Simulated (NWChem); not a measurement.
# BNH4OCl2; SMILES of its parts N.OB(Cl)Cl

```xyz
9

B     -0.3056    -0.0001     0.1592
Cl     0.7363     1.5354     0.0095
Cl     0.7365    -1.5351     0.0082
O     -1.2466    -0.0010     1.1889
H     -0.8281    -0.0114     2.0540
N     -1.2119     0.0013    -1.1812
H     -1.8047    -0.8320    -1.1909
H     -0.6191     0.0006    -2.0124
H     -1.8017     0.8367    -1.1907
```
Atoms are numbered in this order, from 1.

All runs: NWChem. Pople sets run with spherical d functions. The geometry was optimised at PBE0/def2-SVP. Ions are spin-unrestricted doublets at the neutral geometry. Hybrids' shares of exact exchange are those that their runs print; pure functionals count as 0. The functionals differ in more than this share.

```csv
row,share of exact exchange,ΔSCF ionisation energy minus −ε(HOMO) (eV)
PBE/6-31G*,0.00,3.24
"LDA (Slater exchange, VWN5)/6-31G*",0.00,3.29
B3LYP/6-31G*,0.20,2.48
PBE0/6-31G*,0.25,withheld
BHandHLYP/6-31G*,0.50,1.30
```

Question: Fit a straight line of the last column on the one before it, predict the withheld value, and compare with the run.

Answer: 
1. Means of the 4 shown rows: x = 0.175, y = 2.578. Slope Σ(x − x̄)(y − ȳ)/Σ(x − x̄)² = -0.6583/0.1675 = -3.930; intercept 3.265.
2. The shown rows scatter about the line by 0.018 (root mean square); the largest residual is -0.02, at PBE/6-31G*.
3. At x = 0.25 (PBE0/6-31G*; inside the shown range) the line gives 2.28.
4. The run gives 2.27, -0.01 from the line. The line crosses zero at a share of 0.83, outside the shown range.
